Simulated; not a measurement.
Species: the neodymium ion Nd2+. Configuration: [Xe] 4f4. Method: Dirac Kohn-Sham, LDA (Slater exchange, Perdew-Zunger correlation), spin-unpolarised, spherical densities, point nucleus; open shells are shared between the two j in proportion to 2j + 1; computed with a radial shooting solver on a logarithmic mesh with Libxc functionals.

Unscreened Slater integrals over Kohn-Sham orbitals (eV). Large and small components are both included.

\begin{tabular}{lr}
integral & value \\ \hline
F0(4f7/2,4f7/2) & 23.651 \\
F2(4f7/2,4f7/2) & 10.744 \\
F4(4f7/2,4f7/2) & 6.6469 \\
F6(4f7/2,4f7/2) & 4.7559 \\
F0(4f7/2,4f5/2) & 23.813 \\
F2(4f7/2,4f5/2) & 10.827 \\
F4(4f7/2,4f5/2) & 6.7004 \\
G2(4f7/2,4f5/2) & 10.811 \\
G4(4f7/2,4f5/2) & 6.6905 \\
G6(4f7/2,4f5/2) & 4.7878 \\
F0(4f7/2,5p3/2) & 16.392 \\
F2(4f7/2,5p3/2) & 6.0665 \\
G2(4f7/2,5p3/2) & 3.6581 \\
G4(4f7/2,5p3/2) & 2.7196 \\
F0(4f7/2,5p1/2) & 17.060 \\
G4(4f7/2,5p1/2) & 3.0077 \\
F0(4f5/2,4f5/2) & 23.977 \\
F2(4f5/2,4f5/2) & 10.913 \\
F4(4f5/2,4f5/2) & 6.7555 \\
F0(4f5/2,5p3/2) & 16.447 \\
F2(4f5/2,5p3/2) & 6.0404 \\
G2(4f5/2,5p3/2) & 3.6004 \\
G4(4f5/2,5p3/2) & 2.6839 \\
F0(4f5/2,5p1/2) & 17.122 \\
G2(4f5/2,5p1/2) & 4.0188 \\
F0(5p3/2,5p3/2) & 14.065 \\
F2(5p3/2,5p3/2) & 7.5656 \\
F0(5p3/2,5p1/2) & 14.420 \\
G2(5p3/2,5p1/2) & 7.6953 \\
F0(5p1/2,5p1/2) & 14.814 \\
\end{tabular}

The run behind this took 0.15 s of wall time on one thread (processor not recorded).
